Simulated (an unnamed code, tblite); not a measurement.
Removing and adding an electron: RuCO tetraethynylporphyrin (C₂₉H₁₂N₄ORu). The state is a singlet with charge 0. Geometry: PBE-D4/def2-SVP. The unnamed code, gas phase; energy differences of separate SCF runs; the oxidised species was run as a doublet alone; the reduced species was run as a doublet alone.

Cartesian coordinates in Å:
```
C -5.610 -1.041 2.230
C -4.488 -0.823 1.787
C -3.181 -0.566 1.272
C -2.082 -0.808 2.132
C -2.199 -1.273 3.494
C -0.924 -1.375 3.990
C -0.029 -0.971 2.930
N -0.752 -0.622 1.807
C 1.381 -0.930 3.046
C 1.951 -1.336 4.292
C 2.440 -1.684 5.361
C 2.270 -0.502 2.031
C 3.705 -0.430 2.179
C 4.205 0.033 0.989
C 3.075 0.244 0.114
N 1.903 -0.080 0.768
C 3.171 0.729 -1.213
C 4.477 1.005 -1.720
C 5.598 1.243 -2.156
C 2.071 0.979 -2.069
C 2.184 1.513 -3.407
C 0.909 1.617 -3.902
C 0.018 1.146 -2.866
N 0.743 0.768 -1.754
C -1.392 1.099 -2.985
C -1.963 1.529 -4.221
C -2.454 1.899 -5.283
C -2.281 0.676 -1.967
C -3.720 0.670 -2.092
C -4.220 0.205 -0.902
C -3.086 -0.073 -0.052
N -1.912 0.226 -0.715
H -6.600 -1.236 2.620
H -3.148 -1.484 3.998
H -0.601 -1.686 4.988
H 2.871 -1.991 6.304
H 4.248 -0.697 3.092
H 5.247 0.228 0.714
H 6.587 1.451 -2.540
H 3.129 1.779 -3.890
H 0.582 1.986 -4.879
H -2.886 2.224 -6.219
H -4.266 0.994 -2.984
H -5.265 0.064 -0.608
Ru 0.006 -0.091 -0.033
C 0.108 -1.754 -0.640
O 0.176 -2.853 -1.040
```

In the def2 sets Ru takes a core potential; there is no spin–orbit coupling. The xTB rows come from tblite. Single mean-field runs in def2-SVP are fitted with def2-universal-jkfit. HOMO above LUMO, or a gap near zero within one spin, warns that the state may not be the lowest or that an electron is smeared out.

```tsv
level	−HOMO (eV)	vertical IE (eV)	−LUMO (eV)	vertical EA (eV)	HOMO–LUMO gap (eV)	IE − EA (eV)	remarks
GFN1-xTB	10.80	12.38	9.34	7.79	1.46	4.60	–
GFN2-xTB	9.39	11.45	8.42	6.83	0.97	4.62	–
PBE-D4/def2-SVP	5.17	6.74	3.42	–	1.75	–	gap within one spin near zero (+1 doublet), restricted SCF unstable in HF (singlet)
revPBE-D4/def2-SVP	5.10	6.75	3.34	–	1.76	–	gap within one spin near zero (+1 doublet), restricted SCF unstable in HF (singlet)
r2SCAN-D4/def2-SVP	5.36	6.81	3.47	2.00	1.89	4.81	gap within one spin near zero (-1 doublet), restricted SCF unstable in HF (singlet)
B97M-V/def2-SVP	5.31	6.76	3.40	1.90	1.91	4.86	gap within one spin near zero (-1 doublet), restricted SCF unstable in HF (singlet)
PBE0-D4/def2-SVP	5.87	6.91	2.98	1.99	2.89	4.92	restricted SCF unstable in HF (singlet)
ωB97M-V/def2-SVP	7.21	6.85	1.54	1.90	5.67	4.96	restricted SCF unstable in HF (singlet), spin-contaminated (⟨S²⟩ 0.85) (-1 doublet), spin-contaminated (⟨S²⟩ 0.88) (+1 doublet)
```

Run but left out: PBE-D4/def2-SVP, revPBE-D4/def2-SVP (charge -1 doublet: an occupied level 0.01 to 0.02 eV above an empty one).   Raw xTB energy differences between charge states are shifted by several eV; the methods need an empirical correction for them. Sets without diffuse functions give affinities that are too small.

Wall times with 47 atoms in the input: revPBE-D4/def2-SVP single point in the unnamed code (2 runs), 12 to 16 s each on one NVIDIA H100 GPU, with 2 threads; PBE-D4/def2-SVP single point in the unnamed code (2 runs), 13 to 19 s each on one NVIDIA H100 GPU, with 2 threads; r2SCAN-D4/def2-SVP single point in the unnamed code (3 runs), 14 to 21 s each on one NVIDIA H100 GPU, with 2 threads; PBE0-D4/def2-SVP single point in the unnamed code (3 runs), 12 to 29 s each on one NVIDIA H100 GPU, with 2 threads; B97M-V/def2-SVP single point in the unnamed code (3 runs), 18 to 29 s each on one NVIDIA H100 GPU, with 2 threads; wB97M-V/def2-SVP single point in the unnamed code (3 runs), 15 to 44 s each on one NVIDIA H100 GPU, with 2 threads. They ran on 2 threads of AMD EPYC 7R13, plus one NVIDIA H100 GPU. The times give a sense of scale, and aren't a controlled comparison. The hosts and some GPUs were shared with other jobs. The unnamed code was a development build.
